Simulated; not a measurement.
**Nudged elastic band run: C₂H₇AlSSi**

Input file:

```yaml
crystal:
  periodic: [false, false, false]
  atoms:
    - { symbol: C, position_ang: [1.282487, -0.499346, -1.529962] }
    - { symbol: C, position_ang: [0.360516, -0.368676, -0.547787] }
    - { symbol: Al, position_ang: [0.302065, -1.028603, 1.356585] }
    - { symbol: Si, position_ang: [-1.121278, 0.749291, -0.572498] }
    - { symbol: S, position_ang: [-1.261494, 1.043556, 1.65715] }
    - { symbol: H, position_ang: [1.221248, 0.023765, -2.504989] }
    - { symbol: H, position_ang: [2.174142, -1.145184, -1.411372] }
    - { symbol: H, position_ang: [1.56837, -0.733263, 2.298807] }
    - { symbol: H, position_ang: [-0.72576, -2.219923, 1.675218] }
    - { symbol: H, position_ang: [-1.064834, 2.106493, -1.226454] }
    - { symbol: H, position_ang: [-2.44119, 0.09508, -0.870414] }
    - { symbol: H, position_ang: [-0.21717, 1.921611, 1.709917] }
basis:
  gaussian: { orbitals: def2-SVP }
hamiltonian:
  xc: pbe
  dispersion: d4
neb:
  order_check: false
  images: 7
  f_tol: 0.05
  max_iterations: 60
  final_atoms:
    - { symbol: C, position_ang: [1.1589971, -0.00569302, -1.17659132] }
    - { symbol: C, position_ang: [-0.20488568, -0.06665445, -1.04173801] }
    - { symbol: Al, position_ang: [-0.36293693, -1.36099079, 0.64697196] }
    - { symbol: Si, position_ang: [-1.30557367, 1.08738628, 0.14793651] }
    - { symbol: S, position_ang: [0.21683538, 1.80316704, 1.60858589] }
    - { symbol: H, position_ang: [1.68609224, -0.39363405, -2.0661426] }
    - { symbol: H, position_ang: [1.7690287, 0.48978656, -0.39775539] }
    - { symbol: H, position_ang: [0.76383844, -1.26046402, 1.7643597] }
    - { symbol: H, position_ang: [-1.05949134, -2.68672461, 0.10013086] }
    - { symbol: H, position_ang: [-0.76643741, -0.54851749, -1.86805626] }
    - { symbol: H, position_ang: [-1.77740484, -0.2176969, 1.02393118] }
    - { symbol: H, position_ang: [-0.04095999, 3.10483646, 1.29256849] }
  initial_path:
    images:
      - { positions_ang: [[1.282487, -0.499346, -1.529962], [0.360516, -0.368676, -0.547787], [0.302065, -1.028603, 1.356585], [-1.121278, 0.749291, -0.572498], [-1.261494, 1.043556, 1.65715], [1.221248, 0.023765, -2.504989], [2.174142, -1.145184, -1.411372], [1.56837, -0.733263, 2.298807], [-0.72576, -2.219923, 1.675218], [-1.064834, 2.106493, -1.226454], [-2.44119, 0.09508, -0.870414], [-0.21717, 1.921611, 1.709917]] }
      - { positions_ang: [[1.28494271, -0.35360182, -1.39565526], [0.31735325, -0.33761944, -0.47799254], [0.29882857, -1.20757741, 1.26514015], [-1.17124804, 0.73996157, -0.51831468], [-1.28288364, 1.35359537, 1.51109731], [1.21057564, 0.26511852, -2.29948816], [2.18345343, -0.96045027, -1.29192337], [1.60797818, -1.18606022, 2.0059693], [-0.77768298, -2.1955461, 1.74198883], [-0.92056653, 1.64585969, -1.25647637], [-2.46354703, 0.02215708, -0.66056267], [-0.21010154, 2.15896403, 1.41041846]] }
      - { positions_ang: [[1.28739842, -0.20785764, -1.26134852], [0.27419049, -0.30656288, -0.40819809], [0.29559214, -1.38655181, 1.17369531], [-1.22121809, 0.73063214, -0.46413137], [-1.30427328, 1.66363474, 1.36504462], [1.19990328, 0.50647204, -2.09398731], [2.19276485, -0.77571655, -1.17247473], [1.64758636, -1.63885743, 1.7131316], [-0.82960597, -2.17116921, 1.80875966], [-0.77629906, 1.18522637, -1.28649875], [-2.48590406, -0.05076584, -0.45071134], [-0.20303308, 2.39631706, 1.11091992]] }
      - { positions_ang: [[1.28985413, -0.06211345, -1.12704177], [0.23102774, -0.27550631, -0.33840363], [0.29235571, -1.56552622, 1.08225046], [-1.27118813, 0.7213027, -0.40994805], [-1.32566293, 1.97367411, 1.21899193], [1.18923092, 0.74782557, -1.88848647], [2.20207628, -0.59098282, -1.0530261], [1.68719454, -2.09165465, 1.42029389], [-0.88152895, -2.14679231, 1.87553049], [-0.63203159, 0.72459306, -1.31652112], [-2.5082611, -0.12368876, -0.24086001], [-0.19596462, 2.63367009, 0.81142139]] }
      - { positions_ang: [[1.29230984, 0.08363073, -0.99273503], [0.18786498, -0.24444975, -0.26860918], [0.28911928, -1.74450063, 0.99080562], [-1.32115817, 0.71197327, -0.35576474], [-1.34705257, 2.28371348, 1.07293923], [1.17855856, 0.98917909, -1.68298562], [2.2113877, -0.40624909, -0.93357747], [1.72680273, -2.54445186, 1.12745619], [-0.93345193, -2.12241541, 1.94230132], [-0.48776412, 0.26395974, -1.3465435], [-2.53061813, -0.19661168, -0.03100867], [-0.18889616, 2.87102312, 0.51192285]] }
      - { positions_ang: [[1.25898165, 0.06129979, -1.0386991], [0.08967732, -0.20000092, -0.46189139], [0.12610522, -1.64862317, 0.9048472], [-1.31726205, 0.80582653, -0.22983942], [-0.95608058, 2.16357687, 1.2068509], [1.30544198, 0.6434758, -1.77877487], [2.10079795, -0.18224018, -0.79962195], [1.48606166, -2.2234549, 1.28668207], [-0.96496178, -2.26349271, 1.4817587], [-0.55743244, 0.06084043, -1.47692169], [-2.3423148, -0.20188299, 0.23272629], [-0.15191212, 2.92947645, 0.70708426]] }
      - { positions_ang: [[1.22565347, 0.03896885, -1.08466318], [-0.00851035, -0.1555521, -0.6551736], [-0.03690883, -1.55274571, 0.81888879], [-1.31336592, 0.89967978, -0.10391411], [-0.56510859, 2.04344026, 1.34076256], [1.4323254, 0.29777252, -1.87456411], [1.9902082, 0.04176873, -0.66566643], [1.24532059, -1.90245794, 1.44590794], [-0.99647164, -2.40457001, 1.02121609], [-0.62710076, -0.14227887, -1.60729988], [-2.15401148, -0.20715429, 0.49646125], [-0.11492808, 2.98792979, 0.90224567]] }
      - { positions_ang: [[1.19232528, 0.01663792, -1.13062725], [-0.10669801, -0.11110327, -0.84845581], [-0.19992288, -1.45686825, 0.73293037], [-1.3094698, 0.99353303, 0.0220112], [-0.17413661, 1.92330365, 1.47467423], [1.55920882, -0.04793076, -1.97035335], [1.87961845, 0.26577765, -0.53171091], [1.00457951, -1.58146098, 1.60513382], [-1.02798149, -2.54564731, 0.56067347], [-0.69676909, -0.34539818, -1.73767807], [-1.96570816, -0.2124256, 0.76019621], [-0.07794403, 3.04638312, 1.09740708]] }
      - { positions_ang: [[1.1589971, -0.00569302, -1.17659132], [-0.20488568, -0.06665445, -1.04173801], [-0.36293693, -1.36099079, 0.64697196], [-1.30557367, 1.08738628, 0.14793651], [0.21683538, 1.80316704, 1.60858589], [1.68609224, -0.39363405, -2.0661426], [1.7690287, 0.48978656, -0.39775539], [0.76383844, -1.26046402, 1.7643597], [-1.05949134, -2.68672461, 0.10013086], [-0.76643741, -0.54851749, -1.86805626], [-1.77740484, -0.2176969, 1.02393118], [-0.04095999, 3.10483646, 1.29256849]] }
```

Run as:

```bash
$ dft run input.yaml --threads 2 --pin off --max-ram 3072MiB --backend cpu --events-out ev --progress --plain --runs-dir out
```

Output, in part (warnings, iteration lines, the closing report on the highest movable image, with atoms numbered from 0):

```
NEB end point (image 0): max|allowed force component| = 1.648e-2 eV/Å (the criterion of neb.relax_end_points is 1.000e-2)
NEB end point (image 8): max|allowed force component| = 1.720e-2 eV/Å (the criterion of neb.relax_end_points is 1.000e-2)
NEB iter   1: max|band force component| = 1.908e1 eV/Å  barrier→ = 9.0708 eV  barrier← = 8.5080 eV  Δτ_max = 0.1977 Å  (324 SCF iters)
NEB iter   2: max|band force component| = 6.864e0 eV/Å  barrier→ = 3.7904 eV  barrier← = 3.2276 eV  Δτ_max = 0.2000 Å  (250 SCF iters)
NEB iter   3: max|band force component| = 3.333e0 eV/Å  barrier→ = 3.2254 eV  barrier← = 2.6627 eV  Δτ_max = 0.1983 Å  (232 SCF iters)
NEB iter   4: max|band force component| = 2.201e0 eV/Å  barrier→ = 3.0265 eV  barrier← = 2.4637 eV  Δτ_max = 0.1977 Å  (229 SCF iters)
NEB iter   5: max|band force component| = 1.482e0 eV/Å  barrier→ = 2.8153 eV  barrier← = 2.2525 eV  Δτ_max = 0.2000 Å  (231 SCF iters)
NEB iter   6: max|band force component| = 1.453e0 eV/Å  barrier→ = 2.5912 eV  barrier← = 2.0285 eV  Δτ_max = 0.2000 Å  (222 SCF iters)
NEB iter   7: max|band force component| = 1.106e0 eV/Å  barrier→ = 2.2844 eV  barrier← = 1.7217 eV  Δτ_max = 0.2000 Å  (221 SCF iters)
NEB iter   8: max|band force component| = 7.733e-1 eV/Å  barrier→ = 2.1643 eV  barrier← = 1.6016 eV  Δτ_max = 0.1990 Å  (213 SCF iters)
NEB iter   9: max|band force component| = 7.934e-1 eV/Å  barrier→ = 2.0886 eV  barrier← = 1.5258 eV  Δτ_max = 0.1004 Å  (209 SCF iters)
NEB iter  10: max|band force component| = 6.868e-1 eV/Å  barrier→ = 2.0072 eV  barrier← = 1.4444 eV  Δτ_max = 0.0997 Å  (208 SCF iters)
NEB iter  11: max|band force component| = 4.941e-1 eV/Å  barrier→ = 1.9505 eV  barrier← = 1.3877 eV  CI = image 5  Δτ_max = 0.0999 Å  (212 SCF iters)
NEB iter  12: max|band force component| = 5.460e-1 eV/Å  barrier→ = 1.9642 eV  barrier← = 1.4014 eV  CI = image 5  Δτ_max = 0.0501 Å  (211 SCF iters)
NEB iter  13: max|band force component| = 3.488e-1 eV/Å  barrier→ = 1.9751 eV  barrier← = 1.4124 eV  CI = image 5  Δτ_max = 0.1003 Å  (208 SCF iters)
NEB iter  14: max|band force component| = 5.443e-1 eV/Å  barrier→ = 2.0116 eV  barrier← = 1.4489 eV  CI = image 5  Δτ_max = 0.1002 Å  (203 SCF iters)
NEB iter  15: max|band force component| = 6.817e-1 eV/Å  barrier→ = 2.0634 eV  barrier← = 1.5007 eV  CI = image 5  Δτ_max = 0.2000 Å  (213 SCF iters)
NEB iter  16: max|band force component| = 9.601e-1 eV/Å  barrier→ = 2.1904 eV  barrier← = 1.6277 eV  CI = image 5  Δτ_max = 0.2000 Å  (213 SCF iters)
NEB iter  17: max|band force component| = 9.178e-1 eV/Å  barrier→ = 2.2808 eV  barrier← = 1.7181 eV  CI = image 5  Δτ_max = 0.2000 Å  (206 SCF iters)
NEB iter  18: max|band force component| = 1.047e0 eV/Å  barrier→ = 2.2940 eV  barrier← = 1.7313 eV  CI = image 5  Δτ_max = 0.2000 Å  (209 SCF iters)
NEB iter  19: max|band force component| = 1.143e0 eV/Å  barrier→ = 2.2710 eV  barrier← = 1.7082 eV  CI = image 5  Δτ_max = 0.2000 Å  (210 SCF iters)
NEB iter  20: max|band force component| = 1.208e0 eV/Å  barrier→ = 2.2796 eV  barrier← = 1.7168 eV  CI = image 5  Δτ_max = 0.2000 Å  (206 SCF iters)
NEB iter  21: max|band force component| = 1.128e0 eV/Å  barrier→ = 2.3389 eV  barrier← = 1.7762 eV  CI = image 5  Δτ_max = 0.2000 Å  (209 SCF iters)
NEB iter  22: max|band force component| = 9.595e-1 eV/Å  barrier→ = 2.4632 eV  barrier← = 1.9005 eV  CI = image 5  Δτ_max = 0.1994 Å  (207 SCF iters)
NEB iter  23: max|band force component| = 8.114e-1 eV/Å  barrier→ = 2.7573 eV  barrier← = 2.1946 eV  CI = image 5  Δτ_max = 0.1975 Å  (214 SCF iters)
NEB iter  24: max|band force component| = 1.569e0 eV/Å  barrier→ = 2.8240 eV  barrier← = 2.2613 eV  CI = image 5  Δτ_max = 0.1000 Å  (202 SCF iters)
NEB iter  25: max|band force component| = 1.195e0 eV/Å  barrier→ = 2.7238 eV  barrier← = 2.1610 eV  CI = image 5  Δτ_max = 0.2000 Å  (213 SCF iters)
NEB iter  26: max|band force component| = 4.905e-1 eV/Å  barrier→ = 2.5433 eV  barrier← = 1.9806 eV  CI = image 5  Δτ_max = 0.2000 Å  (215 SCF iters)
NEB iter  27: max|band force component| = 8.294e-1 eV/Å  barrier→ = 2.4945 eV  barrier← = 1.9318 eV  CI = image 5  Δτ_max = 0.1010 Å  (215 SCF iters)
NEB iter  28: max|band force component| = 4.385e-1 eV/Å  barrier→ = 2.4638 eV  barrier← = 1.9011 eV  CI = image 5  Δτ_max = 0.0999 Å  (211 SCF iters)
NEB iter  29: max|band force component| = 2.736e-1 eV/Å  barrier→ = 2.4529 eV  barrier← = 1.8902 eV  CI = image 5  Δτ_max = 0.0998 Å  (210 SCF iters)
NEB iter  30: max|band force component| = 1.626e-1 eV/Å  barrier→ = 2.4443 eV  barrier← = 1.8816 eV  CI = image 5  Δτ_max = 0.1000 Å  (212 SCF iters)
NEB iter  31: max|band force component| = 9.831e-2 eV/Å  barrier→ = 2.4418 eV  barrier← = 1.8790 eV  CI = image 5  Δτ_max = 0.1007 Å  (205 SCF iters)
NEB iter  32: max|band force component| = 8.150e-2 eV/Å  barrier→ = 2.4405 eV  barrier← = 1.8777 eV  CI = image 5  Δτ_max = 0.1000 Å  (213 SCF iters)
NEB iter  33: max|band force component| = 1.092e-1 eV/Å  barrier→ = 2.4400 eV  barrier← = 1.8773 eV  CI = image 5  Δτ_max = 0.0504 Å  (212 SCF iters)
NEB iter  34: max|band force component| = 1.230e-1 eV/Å  barrier→ = 2.4399 eV  barrier← = 1.8771 eV  CI = image 5  Δτ_max = 0.0251 Å  (216 SCF iters)
NEB iter  35: max|band force component| = 1.131e-1 eV/Å  barrier→ = 2.4398 eV  barrier← = 1.8771 eV  CI = image 5  Δτ_max = 0.0251 Å  (210 SCF iters)
NEB iter  36: max|band force component| = 9.340e-2 eV/Å  barrier→ = 2.4398 eV  barrier← = 1.8771 eV  CI = image 5  Δτ_max = 0.0251 Å  (193 SCF iters)
NEB iter  37: max|band force component| = 7.675e-2 eV/Å  barrier→ = 2.4398 eV  barrier← = 1.8770 eV  CI = image 5  Δτ_max = 0.0502 Å  (179 SCF iters)
NEB iter  38: max|band force component| = 8.225e-2 eV/Å  barrier→ = 2.4398 eV  barrier← = 1.8770 eV  CI = image 5  Δτ_max = 0.0502 Å  (185 SCF iters)
NEB iter  39: max|band force component| = 7.648e-2 eV/Å  barrier→ = 2.4398 eV  barrier← = 1.8770 eV  CI = image 5  Δτ_max = 0.0503 Å  (184 SCF iters)
NEB iter  40: max|band force component| = 8.897e-2 eV/Å  barrier→ = 2.4398 eV  barrier← = 1.8770 eV  CI = image 5  Δτ_max = 0.0251 Å  (186 SCF iters)
NEB iter  41: max|band force component| = 7.774e-2 eV/Å  barrier→ = 2.4398 eV  barrier← = 1.8770 eV  CI = image 5  Δτ_max = 0.0251 Å  (181 SCF iters)
NEB iter  42: max|band force component| = 5.975e-2 eV/Å  barrier→ = 2.4398 eV  barrier← = 1.8770 eV  CI = image 5  Δτ_max = 0.0251 Å  (181 SCF iters)
NEB iter  43: max|band force component| = 4.975e-2 eV/Å  barrier→ = 2.4398 eV  barrier← = 1.8770 eV  CI = image 5  Δτ_max = 0.0000 Å  (392 SCF iters)
Total energy: -27470.60689422 eV, -1009.5261831165 hartree
Atom 0 at     1.449608    -0.034496    -1.323983 Å, force    -0.001438    -0.000561     0.001022 eV/Å
Atom 1 at     0.449686    -0.429561    -0.510150 Å, force     0.002846    -0.000012    -0.001251 eV/Å
Atom 2 at    -0.132317    -1.645497     0.903223 Å, force    -0.000148     0.000397    -0.000167 eV/Å
Atom 3 at    -1.248080     0.767350    -0.044222 Å, force    -0.000706     0.000845     0.000135 eV/Å
Atom 4 at    -0.092613     2.283693     0.951600 Å, force     0.000250    -0.000255    -0.000056 eV/Å
Atom 5 at     1.404148     0.863839    -1.970196 Å, force    -0.000164     0.000024     0.000076 eV/Å
Atom 6 at     2.396141    -0.604223    -1.368915 Å, force    -0.000079    -0.000186     0.000193 eV/Å
Atom 7 at     0.458346    -1.354367     2.356967 Å, force     0.000029     0.000035     0.000053 eV/Å
Atom 8 at    -1.047535    -2.897952     0.509665 Å, force    -0.000124    -0.000117    -0.000014 eV/Å
Atom 9 at    -0.771836     0.173899    -1.374478 Å, force    -0.000215     0.000118    -0.000361 eV/Å
Atom 10 at    -1.685890    -0.380447     0.917900 Å, force     0.000039    -0.000516     0.000321 eV/Å
Atom 11 at    -1.102556     3.202564     0.986792 Å, force    -0.000289     0.000229     0.000050 eV/Å
Dipole moment:     0.029654     0.262315    -0.246132 e Å
```

The run converged. The profile has 2 maxima (images 3, 5) with wells between them (image 4): this band takes more than one step, which may be the mechanism or a detour left from its start path. Neighbouring images differ by up to 1.9 eV, so the band resolves the path poorly. A vibrational analysis at the climbing image gives one clearly imaginary mode, 946i cm⁻¹: a first-order saddle point. The orbitals stay closed-shell, which can raise the energy where a bond breaks towards radicals; this wasn't checked here.

Final band (atoms are numbered from 1 in the order of the input):

```csv
image,path coordinate (Å),energy (kJ/mol),Si4–H10 (Å),C2–H10 (Å)
0,0.00,0.0,1.51,2.94
1,1.71,23.3,1.51,2.88
2,3.42,43.6,1.51,2.81
3,5.13,53.8,1.51,2.85
4,6.84,51.1,1.51,2.92
5,8.56,235.4,1.53,1.61
6,9.71,152.3,2.17,1.13
7,10.86,84.3,2.51,1.10
8,12.01,54.3,2.65,1.11
```

Time of the run: 4.1 min on 2 threads of AMD EPYC 9R45 96-Core Processor (Zen 5) (shared host), peak memory 0.19 GiB.
